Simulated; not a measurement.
Reaction (substitution at a C–Ge bond): `[CH3][Ge]([NH2])([OH])[F]` + `COCCO` → `COCCOC` + `[NH2][GeH]([OH])[F]`

Isolated molecules relaxed with PBE0-D4/def2-TZVP; ΔE leaves out vibrations. CCSD(T)/CBS is the MP2 limit (def2-TZVPP, def2-QZVPP) plus CCSD(T) − MP2 in def2-TZVPP, frozen cores. Functionals use def2-TZVPP. B3LYP here is the variant with VWN-RPA as its local correlation; programs differ in this. For Ge outer-core shells are correlated without core-valence functions, which leaves a few kJ/mol of doubt a bond. Scalar relativity is left out up to krypton. Each species was taken in one conformer, which may not be the lowest.

`[CH3][Ge]([NH2])([OH])[F]`:

Cartesian coordinates in Å:
```
C 1.255 -0.234 -0.921
Ge -0.432 0.086 -0.045
N -0.644 -0.837 1.488
O -0.815 1.785 0.264
F -1.685 -0.382 -1.168
H 1.414 -1.306 -1.040
H 2.070 0.190 -0.334
H 1.245 0.232 -1.906
H 0.168 -1.288 1.878
H -1.198 -0.399 2.207
H -1.377 2.151 -0.423
```

`COCCO`:

Z-matrix (Å, degrees):
```
C
O 1 1.401
H 1 1.099 2 111.4
H 1 1.090 2 107.7 3 -119.5
H 1 1.099 2 111.4 3 121.2
C 2 1.407 1 112.9 3 -59.9
C 6 1.507 2 107.4 1 174.7
H 6 1.101 2 110.7 1 -64.7
H 6 1.100 2 110.1 1 55.0
O 7 1.407 6 111.7 2 -60.9
H 7 1.099 6 109.1 2 62.3
H 7 1.093 6 109.6 2 -179.6
H 10 0.963 7 106.4 6 50.7
```

`COCCOC`:

Z-matrix (Å, degrees):
```
C
O 1 1.407
H 1 1.099 2 111.0
H 1 1.091 2 106.9 3 118.5
H 1 1.094 2 112.2 3 -121.4
C 2 1.402 1 114.7 3 54.8
C 6 1.510 2 114.5 1 83.2
H 6 1.094 2 106.3 1 -157.9
H 6 1.100 2 110.8 1 -40.9
O 7 1.405 6 110.5 2 -74.8
H 7 1.103 6 108.8 2 164.2
H 7 1.101 6 109.3 2 46.9
C 10 1.400 7 112.4 6 178.7
H 13 1.090 10 107.7 7 179.7
H 13 1.099 10 111.5 7 60.3
H 13 1.099 10 111.6 7 -60.8
```

`[NH2][GeH]([OH])[F]`:

Z-matrix (Å, degrees):
```
Ge
O 1 1.759
F 1 1.748 2 104.2
N 1 1.798 2 105.4 3 120.3
H 1 1.529 2 115.6 3 -115.0
H 2 0.960 1 111.9 3 28.2
H 4 1.009 1 115.9 2 -48.7
H 4 1.008 1 117.1 2 177.6
```

```
             level  ΔE (kJ/mol)  difference from CCSD(T)/CBS
            PBE-D4         88.9                         -9.7
           ωB97X-V         88.4                        -10.2
           ωB97M-V         92.7                         -5.9
               PBE         88.9                         -9.7
              PBE0         92.6                         -6.0
             B3LYP         86.4                        -12.2
     HF/def2-TZVPP         84.3                        -14.3
    MP2/def2-TZVPP        100.4                          1.8
SCS-MP2/def2-TZVPP         93.5                         -5.1
   CCSD/def2-TZVPP         94.7                         -3.9
CCSD(T)/def2-TZVPP         94.9                         -3.7
     HF/def2-QZVPP         83.7                        -14.9
    MP2/def2-QZVPP        102.3                          3.7
SCS-MP2/def2-QZVPP         95.6                         -3.0
     MP2/CBS(def2)        104.2                          5.6
    CCSD/CBS(def2)         98.5                         -0.1
       CCSD(T)/CBS         98.6                            0
```

Largest T1 diagnostic among the species: 0.012.

From PBE to PBE0 (25 % exact exchange), in def2-TZVPP and without D4, ΔE moves by +3.8 kJ/mol. In def2-TZVPP, CCSD(T) changes the Hartree–Fock value by +10.5 kJ/mol (the triples alone add +0.1 kJ/mol) and MP2 changes it by +16.0 kJ/mol.

CCSD(T)/CBS has its own doubt, a few kJ/mol and more with outer-core shells, so smaller differences from it don't rank the levels.

Wall-clock times of runs on species here (8 to 16 atoms): PBE0-D4/def2-TZVPP single point (4 runs), 2.4 to 4.1 s each on 2 to 4 threads, plus one NVIDIA H100 GPU for one of the runs; wB97X-V/def2-TZVPP single point (4 runs), 6 to 11 s each on 2 to 4 threads, plus one NVIDIA H100 GPU for one of the runs; B97M-V/def2-TZVPP single point (2 runs), 4.6 to 12 s each on 2 threads, plus one NVIDIA H100 GPU for one of the runs; MP2/def2-QZVPP single point (4 runs), 7 to 26 s each on 2 to 4 threads, plus one NVIDIA H100 GPU for 2 of the runs; PBE0-D4/def2-TZVP relaxation (4 runs), 14 to 42 s each on 2 to 4 threads, plus one NVIDIA H100 GPU for 2 of the runs; PBE0-D4/def2-TZVP vibrational analysis (2 runs), 2.2 to 2.5 min each on 2 threads, plus one NVIDIA H100 GPU for one of the runs. They ran on various AMD EPYC and Arm Neoverse processors. The hosts and some GPUs were shared, and the program was a development build.
